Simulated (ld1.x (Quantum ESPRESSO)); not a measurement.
## Pseudopotential generation for erbium (Er): PAW, LDA (PZ), scalar-relativistic.

```json
{
  "Element": "Er (Z = 68)",
  "Generator": "ld1.x (Quantum ESPRESSO) 7.5",
  "Type": "PAW",
  "Functional": "LDA (PZ)",
  "Relativity": "scalar-relativistic",
  "Frozen core": "[Kr] 4d10",
  "Valence charge": "22",
  "Reference configuration": "4f12 5s2 5p6 5d0 6s2 6p0",
  "Partial waves": "5s (bound): rcut 0.40, rcutus 0.50 bohr; 6s (bound): rcut 0.40, rcutus 0.50 bohr; 5p (bound): rcut 2.10, rcutus 2.90 bohr; 6p (bound, empty): rcut 2.10, rcutus 2.90 bohr; 5d (bound, empty): rcut 3.10, rcutus 4.30 bohr; 5d channel at 0.7 Ry: rcut 3.10, rcutus 4.30 bohr; 4f (bound): rcut 0.95, rcutus 1.05 bohr; 4f channel at 0.3 Ry: rcut 0.95, rcutus 1.05 bohr",
  "Local potential": "all-electron potential smoothed inside 3.35 bohr (lloc = -1)",
  "Core correction": "Bessel-smoothed model core, default radius (core density twice the valence density)",
  "Augmentation charge": "PSQ, radius 0.40 bohr"
}
```

All-electron outer shells of the reference configuration (LDA (PZ), scalar-relativistic, ld1.x):

| shell | level (eV) | outermost node (bohr) | outermost maximum (bohr) |
| --- | --- | --- | --- |
| 4p | -313.93 | 0.27 | 0.49 |
| 4d | -165.20 | 0.25 | 0.51 |
| 5s | -52.01 | 0.60 | 1.11 |
| 5p | -26.52 | 0.65 | 1.28 |
| 6s | -3.99 | 1.52 | 3.30 |
| 4f | -3.35 | – | 0.51 |
| 6p | -1.18 | 1.87 | 4.74 |
| 5d | -1.08 | 0.73 | 2.13 |

(1) Is a potential produced?

Results:

(1) No. ld1.x (Quantum ESPRESSO) 7.5 stopped with "new_paw_hamiltonian: negative rho": the pseudo-density turned negative during the self-consistent test, most likely because a state had been found with a wrong node count and its wave set to zero before. The 5s radius of 0.50 bohr lies inside the outermost node of the all-electron wave at 0.60 bohr. Before that it printed "Warning: n=1, l=0 expected 0 nodes, found 1".

The calculation behind this lasted 1.3 s of wall time on one thread (processor not recorded).
